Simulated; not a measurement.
The numbers below are computed, except where a source is named.
Neutral flerovium, configuration [Rn] 5f14 6d10 7s2 7p2 (a chosen configuration; the ground configuration is not known). Code: a radial shooting solver on a logarithmic mesh with Libxc functionals. Model: scalar-relativistic Kohn-Sham, revPBE, spin-polarised, spherical densities, finite nucleus; open shells are filled with parallel spins first (spin-orbit coupling, left out, can overturn this in heavy ions); Fermi nuclear charge, rms radius 6.1 fm (estimated from 0.836 A^(1/3) + 0.57 fm).

Local quantities along the radius. ELF = 1/(1 + alpha^2) is the electron localisation function; alpha = (tau - tau_W)/tau_unif compares the Pauli kinetic energy density with that of the uniform gas (summed over spins); 4 pi r^2 rho is in e/bohr; s = |grad rho|/(2 (3 pi^2)^(1/3) rho^(4/3)) is the reduced gradient; r v_xc is r times the local exchange-correlation potential of spin up (hartree bohr). tau is taken from the large components.

| r (bohr) | ELF | alpha | 4 pi r^2 rho | s | r v_xc |
|---|---|---|---|---|---|
| 0.001371 | 0.999 | 0.02421 | 100.2 | 0.8661 | -0.2593 |
| 0.001609 | 0.999 | 0.02906 | 113.5 | 0.8283 | -0.2791 |
| 0.001903 | 0.999 | 0.03586 | 128.0 | 0.7972 | -0.3015 |
| 0.002233 | 0.998 | 0.04471 | 141.7 | 0.7756 | -0.3243 |
| 0.002621 | 0.997 | 0.05701 | 154.6 | 0.7618 | -0.3480 |
| 0.003076 | 0.994 | 0.07455 | 166.1 | 0.7556 | -0.3721 |
| 0.003638 | 0.990 | 0.1018 | 175.6 | 0.7571 | -0.3972 |
| 0.00427 | 0.980 | 0.1414 | 181.2 | 0.7656 | -0.4200 |
| 0.005011 | 0.961 | 0.2026 | 182.9 | 0.7796 | -0.4409 |
| 0.005927 | 0.915 | 0.3049 | 180.1 | 0.7965 | -0.4597 |
| 0.006956 | 0.826 | 0.4590 | 173.6 | 0.8073 | -0.4741 |
| 0.008162 | 0.678 | 0.6894 | 164.8 | 0.7998 | -0.4849 |
| 0.009579 | 0.504 | 0.9922 | 156.2 | 0.7551 | -0.4929 |
| 0.01133 | 0.372 | 1.300 | 151.0 | 0.6519 | -0.5022 |
| 0.0133 | 0.333 | 1.416 | 153.2 | 0.5119 | -0.5228 |
| 0.0156 | 0.382 | 1.273 | 164.7 | 0.3794 | -0.5695 |
| 0.01846 | 0.510 | 0.9795 | 186.1 | 0.2994 | -0.6457 |
| 0.02166 | 0.648 | 0.7375 | 210.9 | 0.2893 | -0.7264 |
| 0.02542 | 0.736 | 0.5990 | 231.9 | 0.3252 | -0.7988 |
| 0.02983 | 0.755 | 0.5690 | 240.8 | 0.3856 | -0.8524 |
| 0.03529 | 0.692 | 0.6676 | 232.5 | 0.4521 | -0.8815 |
| 0.04141 | 0.542 | 0.9195 | 212.3 | 0.4823 | -0.8832 |
| 0.0486 | 0.386 | 1.261 | 193.8 | 0.4272 | -0.8767 |
| 0.05749 | 0.357 | 1.341 | 191.9 | 0.2848 | -0.9152 |
| 0.06746 | 0.481 | 1.040 | 210.4 | 0.1956 | -1.032 |
| 0.07917 | 0.638 | 0.7535 | 234.0 | 0.2163 | -1.161 |
| 0.0929 | 0.694 | 0.6640 | 238.9 | 0.3026 | -1.240 |
| 0.1099 | 0.600 | 0.8165 | 213.2 | 0.3977 | -1.242 |
| 0.129 | 0.407 | 1.207 | 178.5 | 0.3962 | -1.191 |
| 0.1513 | 0.348 | 1.369 | 164.4 | 0.2499 | -1.203 |
| 0.179 | 0.517 | 0.9658 | 178.0 | 0.1604 | -1.372 |
| 0.2101 | 0.678 | 0.6885 | 188.3 | 0.2331 | -1.513 |
| 0.2465 | 0.683 | 0.6813 | 166.5 | 0.3749 | -1.529 |
| 0.2893 | 0.507 | 0.9858 | 121.1 | 0.5024 | -1.411 |
| 0.3422 | 0.299 | 1.530 | 84.63 | 0.4269 | -1.256 |
| 0.4016 | 0.393 | 1.243 | 77.31 | 0.2180 | -1.343 |
| 0.4713 | 0.608 | 0.8027 | 80.53 | 0.2190 | -1.500 |
| 0.5575 | 0.641 | 0.7481 | 73.89 | 0.3372 | -1.550 |
| 0.6543 | 0.545 | 0.9137 | 57.55 | 0.4396 | -1.486 |
| 0.7678 | 0.446 | 1.114 | 41.62 | 0.4742 | -1.391 |
| 0.901 | 0.447 | 1.111 | 31.05 | 0.4521 | -1.341 |
| 1.066 | 0.524 | 0.9530 | 23.86 | 0.4554 | -1.327 |
| 1.251 | 0.565 | 0.8771 | 18.21 | 0.5103 | -1.293 |
| 1.468 | 0.549 | 0.9056 | 13.13 | 0.5939 | -1.231 |
| 1.736 | 0.507 | 0.9866 | 8.731 | 0.7005 | -1.151 |
| 2.038 | 0.466 | 1.070 | 5.597 | 0.8248 | -1.074 |
| 2.391 | 0.432 | 1.147 | 3.417 | 0.9726 | -0.9990 |
| 2.806 | 0.413 | 1.192 | 2.016 | 1.129 | -0.9262 |
| 3.319 | 0.422 | 1.171 | 1.144 | 1.296 | -0.8525 |
| 3.895 | 0.440 | 1.127 | 0.6608 | 1.514 | -0.7697 |
| 4.571 | 0.422 | 1.170 | 0.3649 | 1.885 | -0.6516 |
| 5.407 | 0.332 | 1.419 | 0.1775 | 2.538 | -0.5232 |
| 6.346 | 0.200 | 2.003 | 0.07882 | 3.558 | -0.4532 |
| 7.447 | 0.085 | 3.288 | 0.03003 | 5.322 | -0.4366 |
| 8.739 | 0.024 | 6.334 | 0.009352 | 8.708 | -0.4073 |
| 10.34 | 0.004 | 15.46 | 0.002059 | 16.30 | -0.3073 |
| 12.13 | 0.000 | 45.26 | 0.0003497 | 32.91 | -0.1902 |

On this mesh the ELF has minima near r = 0.013, 0.057, 0.15, 0.34, 0.77 bohr, which separate the shells, and maxima near 0.030 (0.76), 0.093 (0.69), 0.25 (0.68), 0.56 (0.64), 1.3 (0.57), 3.9 (0.44).

Self-consistent cycle (total energy in hartree, residual of the potential): 1: -49234.14564, 2e+01; 2: -49237.11886, 1e+01; 3: -49233.04266, 2e+00; 4: -49231.83520, 2e-01; 5: -49231.83164, 2e-02; 6: -49231.83990, 4e-03; 7: -49231.84036, 4e-04; 8: -49231.84043, 4e-04; 9: -49231.84043, 3e-05; 10: -49231.84043, 5e-05; 11: -49231.84043, 2e-06; 12: -49231.84043, 4e-07; 13: -49231.84043, 2e-07; 14: -49231.84043, 4e-09.

The run behind this took 0.47 s (wall time) on one thread (processor not recorded).
